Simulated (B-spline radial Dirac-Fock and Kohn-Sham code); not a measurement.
# Mt: input and output of one calculation

ΔSCF core binding energies without Breit or QED terms, calculated with a radial B-spline solver. Keys: rel is the Hamiltonian (dirac, or spin-free x2c and nr, where L3 and M5 stand for the whole 2p and 3d shells), method is hf or an exchange,correlation pair (spin-unpolarised, also for the hole states), nuc the nuclear model, radius_factor scales its radius, rmax is the box in bohr, h the logarithmic mesh step, order the B-spline order, points the quadrature points per cell, c_factor scales the speed of light, and damp, ndamp, maxit and tol steer the iteration. The run stops when the commutator error falls below 10·tol·max(1, Z/10), or the numerical noise floor, and the energy has settled to about 1e-8 Ha; the virial ratio is −V/T.

Input (task.json):

```json
{"items": [{"Z": 109, "q": 0, "cfg": [[1, 0, 2], [2, 0, 2], [2, 1, 6], [3, 0, 2], [3, 1, 6], [3, 2, 10], [4, 0, 2], [4, 1, 6], [4, 2, 10], [4, 3, 14], [5, 0, 2], [5, 1, 6], [5, 2, 10], [5, 3, 14], [6, 0, 2], [6, 1, 6], [6, 2, 7], [7, 0, 2]], "A": 277, "rrms": 6.0196, "do": "settings", "holes": ["K", "L3", "M5"],
  "settings": [{"rel": "dirac", "method": "hf", "nuc": "fermi", "radius_factor": 1.0, "rmax": 45.0, "h": 0.3, "order": 6, "points": 10, "c_factor": 1.0, "maxit": 60, "damp": 0.5, "ndamp": 3, "tol": 1e-08}]}]}
```

Command: `python xray2_run.py task.json out`

Ground-state iterations:

```
iter   energy (Ha)        error
   1   -43918.91554840  7.53e+00
   2   -43924.33464930  4.85e-01
   3   -43925.63642539  1.60e-01
   4   -43925.66434528  6.94e-02
   5   -43925.66800976  1.13e-02
   6   -43925.66830892  1.55e-03
   7   -43925.66832191  1.61e-04
   8   -43925.66832218  3.27e-05
   9   -43925.66832219  1.86e-05
  10   -43925.66832220  6.67e-07
```

The ground state converged in 10 iterations, with total energy -43925.66832 Ha, virial ratio 1.72253 and highest orbital energy -9.55 eV. ΔSCF binding energies: K (1s) 178677.8 eV, L3 (2p3/2) 25644.6 eV, M5 (3d5/2) 5744.8 eV.
